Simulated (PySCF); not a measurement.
Gas-phase reaction: 2 InH + C4H6 (cyclic) = 2 InH3 + C4H2

Method: PySCF energies plus ideal-gas RRHO corrections (1 bar). † marks an energy on the PBE0/def2-TZVP geometry and frequencies; other levels use their own. All species are closed-shell singlets. In: scalar-relativistic def2 core potential, no spin-orbit coupling. InH, InH3: computed as isolated molecules; such fragments, hydroxides, amides, oligomers or adducts are transient or little studied in the gas.

PBE0/def2-TZVP gives ΔH°(298 K) = 324 kJ.

Question: What do ωB97X-V/def2-TZVP†, LDA/def2-TZVP†, M06-2X/def2-TZVP† give?

Answer: ωB97X-V/def2-TZVP†: 297 kJ; LDA/def2-TZVP†: 315 kJ; M06-2X/def2-TZVP†: 304 kJ. For scale, ΔH°(298 K) is 324 kJ at this level, 288 kJ at ωB97M-V/def2-TZVP†, and runs from 271 to 461 kJ over the 18 levels computed († marks an energy on the PBE0/def2-TZVP geometry).
